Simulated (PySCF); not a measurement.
Metal–ligand bonds in Zn(OH)1–Y. Isolated molecules, 0 K electronic values unless said otherwise. One relaxed conformer stands for each flexible species; it need not be the lowest. Multiplicities are imposed; where one is given, others were not computed. Strings in code marks are SMILES.

Method: PBE-D3(BJ)/def2-TZVP // PBE-D3(BJ)/def2-SVP in PySCF 2.14.0. 

| species | charge on the central atom (meta-Löwdin) (e) | charge on the central atom (Mulliken) (e) | HOMO (eV) | HOMO–LUMO gap (eV) |
|---|---|---|---|---|
| Y = Cl ([Zn(OH)(Cl)]) | [?] | [?] | -7.03 | 4.64 |
| Y = F ([Zn(OH)(F)]) | 1.29 | 0.66 | [?] | 4.64 |
| Y = Br | [?] | 0.49 | -6.93 | 4.50 |
| Y = OH ([Zn(OH)2]) | 1.23 | 0.50 | -6.78 | 4.72 |
| Y = NH2 | 1.14 | 0.40 | -5.89 | [?] |

### Question
Some entries are withheld; supply them.

### Answer

- Y = Cl ([Zn(OH)(Cl)]), charge on the central atom (meta-Löwdin) (e): 1.21
- Y = Cl ([Zn(OH)(Cl)]), charge on the central atom (Mulliken) (e): 0.53
- Y = F ([Zn(OH)(F)]), HOMO (eV): -7.12
- Y = Br, charge on the central atom (meta-Löwdin) (e): 1.18
- Y = NH2, HOMO–LUMO gap (eV): 4.24
